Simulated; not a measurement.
Series: Si29H36 with surface Si-H replaced by Si-Cl. The Cl atoms are spread over the 12 monohydride sites only (the SiH2 groups are kept), in one arrangement for each Cl count. All species are isolated molecules in the gas phase. Each species was relaxed from one start; no search for lower structures was made at this level.

The numbers are results of PBE-D3(BJ)/def2-SVP run with an electronic-structure code, not measurements. All candidates: neutral, multiplicity 1.

```yaml
HOMO: -6.20 eV
LUMO: -2.54 eV
dipole_moment: 1.34 D
```

### Question
Name which member has these values.
A) Si29H35(Cl)1 nanodot, groups spread as far apart as possible
B) Si29H27(Cl)9 nanodot, groups spread as far apart as possible
C) Si29H36 nanodot
D) Si29H30(Cl)6 nanodot, groups spread as far apart as possible

### Answer
A, Si29H35(Cl)1 nanodot, groups spread as far apart as possible. The others give Si29H27(Cl)9 nanodot, groups spread as far apart as possible: -6.27 eV, -3.27 eV, 2.29 D; Si29H30(Cl)6 nanodot, groups spread as far apart as possible: -6.32 eV, -2.98 eV, 1.56 D; Si29H36 nanodot: -6.21 eV, -2.43 eV, 0.00 D
